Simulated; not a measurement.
The gradient vanishes at this geometry of Cl4HSi2 (charge +1), reached from a start meant as [Cl4HSi2]+, here in pieces Cl2HSi + Cl2Si (point group C2v).

```xyz
7

Cl    -2.6338     2.2660     0.0000
Si    -1.8334     0.3937     0.0000
Cl    -3.3386    -0.9778     0.0000
Si     1.8314    -0.3946    -0.0002
Cl     3.2370     1.0325     0.0001
Cl     2.5274    -2.2728     0.0001
H      0.2102    -0.0471    -0.0001
```
Charge +1, spin multiplicity 1.

Question: A frequency calculation with PBE/def2-TZVP, restricted follows. What does it show?

Answer: First-order saddle, 49i cm⁻¹ (smaller imaginary values count as noise). Modes (cm⁻¹): 49i, 6i, 17, 46, 47, 68 (the lowest ones). The lowest imaginary mode moves mainly Si4, H7. Stepping along it and relaxing lowers the energy by 0.006 eV: the bonds are kept (pieces Cl2HSi + Cl2Si) (that point against this one: another conformation or arrangement), and the point group is then Cs (very flat minimum (lowest mode 5i cm⁻¹; its symmetry is not resolved)). Another start of this set ends 1.54 eV lower than the final point (the intended structure, bonds 4 Cl–Si, 1 H–Si, 1 Si–Si; C1). Which piece holds the charge is not read from the run. At the end point: Distances between the pieces and their soft modes are only loosely converged.
